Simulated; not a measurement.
Reactions of CH7AlSSi, SMILES `[CH3][AlH][SiH2]S`.

Calculated with an electronic-structure code (gas phase, PBE0-D4/def2-TZVP geometries, no zero-point term in ΔE). CCSD(T)/CBS adds triple-zeta CCSD(T) − MP2 to the extrapolated MP2 energy (def2 sets, frozen cores). This one scheme is used for every species. Functionals use def2-TZVPP. For Br outer-core shells are correlated without core-valence functions, which leaves a few kJ/mol of doubt a bond. Scalar relativity is left out up to krypton. One conformer a species, not always the lowest. Close contacts that the SMILES don't draw, and that count in the energies: S···Al 2.50 Å in `N[SiH2][AlH][SiH2]S`.

```json
{"reaction": "`[CH3][AlH][SiH2]S` + `C=C1C=C1` → `[CH3][AlH][SiH3]` + `C=C1C=C1S`", "r2SCAN-D4 (eV)": "0.69", "MP2/CBS(def2) (eV)": "0.80", "PBE0-D4 (eV)": "0.72", "CCSD(T)/CBS(def2) (eV)": "0.81"}
{"reaction": "`[CH3][AlH][SiH2]S` + `C=C([SiH3])Br` → `[SiH3][SiH2]S` + `C=[C](Br)[AlH][CH3]`", "r2SCAN-D4 (eV)": "-0.16", "MP2/CBS(def2) (eV)": "-0.14", "PBE0-D4 (eV)": "-0.12", "CCSD(T)/CBS(def2) (eV)": "-0.13"}
{"reaction": "`[CH3][AlH][SiH2]S` + `C=N` → `C=N[SiH2]S` + `[CH3][AlH2]`", "r2SCAN-D4 (eV)": "-0.34", "MP2/CBS(def2) (eV)": "-0.47", "PBE0-D4 (eV)": "-0.24", "CCSD(T)/CBS(def2) (eV)": "-0.35"}
{"reaction": "`[CH3][AlH][SiH2]S` + `CNC` → `CN(C)[SiH2]S` + `[CH3][AlH2]`", "r2SCAN-D4 (eV)": "-0.53", "MP2/CBS(def2) (eV)": "-0.69", "PBE0-D4 (eV)": "-0.44", "CCSD(T)/CBS(def2) (eV)": "-0.57"}
{"reaction": "`[CH3][AlH][SiH2]S` + `N[SiH2]C[SiH2]N` → `N[SiH2][AlH][SiH2]S` + `CC[SiH2]N`", "r2SCAN-D4 (eV)": "0.50", "MP2/CBS(def2) (eV)": "0.65", "PBE0-D4 (eV)": "0.41", "CCSD(T)/CBS(def2) (eV)": "0.57"}
```

Largest T1 diagnostic: 0.013, for `C=C1C=C1S`.

Wall-clock times of runs on species here (5 to 15 atoms): PBE0-D4/def2-TZVPP single point (15 runs), 0.8 to 4.1 s each on 2 to 4 threads, plus one NVIDIA H100 GPU for one of the runs; PBE0-D4/def2-TZVP vibrational analysis (10 runs), 11 s to 3.9 min each on 2 to 4 threads. They ran on various AMD EPYC, Arm Neoverse and Intel Xeon processors (where recorded). Some hosts and some GPUs were shared, and the program was a development build.
